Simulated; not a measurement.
`C[N](C)[Sn]([F])([F])[F]` + H–F → `[F][Sn]([F])([F])[F]` + dimethylamine at 600 K and 1 bar (ligand exchange at the Sn–N bond).

Computed with an electronic-structure code on PBE0-D4/def2-TZVP structures; ΔE is electronic, products minus reactants. CBS: MP2 limit from def2 TZ/QZ plus the TZ coupled-cluster correction, frozen cores. This one scheme is used for every species. def2 core potentials past Kr. For Sn outer-core shells are correlated without core-valence functions, which leaves a few kJ/mol of doubt a bond. One conformer a species, not always the lowest.

| species | CCSD(T)/CBS energy (Eh) | H − E (kJ/mol) | S (J/(mol·K)) |
| --- | --- | --- | --- |
| `C[N](C)[Sn]([F])([F])[F]` | -647.91583 | 312.4 | 547.0 |
| H–F | -100.39570 | 42.3 | 194.0 |
| `[F][Sn]([F])([F])[F]` | -613.31403 | 69.4 | 390.8 |
| `CNC` | -135.00321 | 284.6 | 333.5 |

H − E and S are ideal-gas, rigid-rotor, harmonic terms from PBE0-D4/def2-TZVP, for one conformer and one mirror image of each species. 1 Eh = 2625.50 kJ/mol, R = 8.31446 J/(mol·K).

Problem. By hand: ΔE, ΔH, ΔS and ΔG.

Solution. ΔE = (-613.31403) + (-135.00321) − (-647.91583) − (-100.39570) = -0.00571 Eh = -15.0 kJ/mol. Δ(H − E) = 69.4 + 284.6 − 312.4 − 42.3 = -0.7, so ΔH = -15.7 kJ/mol. ΔS = 390.8 + 333.5 − 547.0 − 194.0 = -16.7 J/(mol·K). ΔG = -15.7 − 600 × (-16.7)/1000 = -5.7 kJ/mol.

Problem. By hand: the equilibrium constant, and the temperature at which ΔG would vanish if ΔH and ΔS stayed fixed.

Solution. log₁₀ K = −ΔG/(RT ln 10) = 0.5. ΔG = 0 at ΔH/ΔS = 940 K, though so small a ΔS makes that figure unsure.

TΔS isn't small against ΔH here. The sign of ΔG lies within the doubt. A doubt of 5 kJ/mol in ΔE shifts log₁₀ K by 0.4 here. Other conformers and mirror images would add mixing entropy, several J/(mol·K) or more a flexible species. Modes under 60 cm⁻¹, often nearly free rotors, make the harmonic entropy too high. These are equilibria of isolated gas molecules and say nothing of rates. Largest T1 diagnostic: 0.015 (customary marks: 0.02 for closed shells, 0.045 for open ones).

Wall times of runs on species here (2 to 13 atoms): PBE0-D4/def2-TZVP relaxation (4 runs), 0.76 to 23 s each on 2 threads, plus one NVIDIA H100 GPU for one of the runs; PBE0-D4/def2-TZVP vibrational analysis (4 runs), 1.2 s to 1.9 min each on 2 threads, plus one NVIDIA H100 GPU for one of the runs. The processor was AMD EPYC 7R13 (where recorded). Some hosts and some GPUs were shared, and the program was a development build.
